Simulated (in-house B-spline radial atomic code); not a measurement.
Ionisation energies with and without relativity, with size and susceptibility from the Dirac run. Dirac energy differences include first-order Breit, QED and recoil terms. NIST's values go from ground level to ground level; the uncertainty of those that are theory runs from under 0.1 % in few-electron ions to several per cent in heavy many-electron ones. Computed with a radial B-spline atomic code at the basis-set limit: non-relativistic Hartree-Fock and Dirac-Hartree-Fock, averages of the configuration (point nuclei without relativity, finite nuclei with it).

```
ion     configuration  configuration after  ionisation non-relativistic (eV)  ionisation Dirac Breit and QED (eV)  tabulated value (eV)  tabulated kind  radius at density 0.001 (bohr)  diamagnetic susceptibility (10⁻⁶ cm³/mol)
 Np  [Rn] 5f4 6d1 7s2     [Rn] 5f4 6d1 7s1                             4.411                                5.326               6.26554        measured                           5.422                                    -84.829
 Pu      [Rn] 5f6 7s2         [Rn] 5f6 7s1                             4.207                                4.932               6.02576        measured                           5.328                                    -81.764
 Am      [Rn] 5f7 7s2         [Rn] 5f7 7s1                                 ?                                    ?                     ?        measured                               ?                                          ?
 Cm  [Rn] 5f7 6d1 7s2         [Rn] 5f7 7s2                             6.504                                4.343              5.992241        measured                           5.314                                    -80.238
 Bk      [Rn] 5f9 7s2         [Rn] 5f9 7s1                             4.315                                5.127               6.19785        measured                           5.225                                    -77.085
 Cf     [Rn] 5f10 7s2        [Rn] 5f10 7s1                                 ?                                    ?                     ?        measured                               ?                                          ?
 Es     [Rn] 5f11 7s2        [Rn] 5f11 7s1                             4.382                                5.260                6.3684        measured                           5.162                                    -74.216
```

Fill in the row of Am.

ionisation non-relativistic (eV): 4.245; ionisation Dirac Breit and QED (eV): 4.997; tabulated value (eV): 5.97381; radius at density 0.001 (bohr): 5.292; diamagnetic susceptibility (10⁻⁶ cm³/mol): -80.148.

Fill in the row of Cf.

ionisation non-relativistic (eV): 4.349; ionisation Dirac Breit and QED (eV): 5.193; tabulated value (eV): 6.281878; radius at density 0.001 (bohr): 5.193; diamagnetic susceptibility (10⁻⁶ cm³/mol): -75.63.

Run times: 28 timed runs behind this needed 0.12 to 3.4 s of wall time each (median 1.1 s), on one thread (processor not recorded).
